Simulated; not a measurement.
Frontier orbitals of `N#[C][GeH2][SH]`.

The species carries charge 0 and has multiplicity 1. Correlated methods include outer-core shells of Ge, which these sets cover unevenly. Scalar relativity is left out up to krypton. All single points use the PBE0-D4/def2-TZVP geometry. It is one conformer, not always the lowest. Basis def2-TZVPP.

Orbital energies of one run (eV). Highest occupied ones, from the top: -8.07, -9.60, -9.83, -10.29, -10.58, -11.01, -12.11, -13.11, -17.10, -21.15, -25.55, -35.04, -35.05, -35.09. Empty: -1.04, -0.32, -0.27, 0.47, 0.70, 1.85.

Problem. Which functional gave them?
A. LDA (SPW92)
B. r2SCAN
C. ωB97X-V
D. PBE0

Solution. D. HOMO energies: PBE0 -8.07, r2SCAN -7.10, ωB97X-V -10.45, LDA (SPW92) -6.92 eV.

Wall-clock time of a run on this molecule: PBE0-D4/def2-TZVP vibrational analysis, 61 s. It ran on 2 threads of Intel Xeon 6975P-C. Shared host; development build.
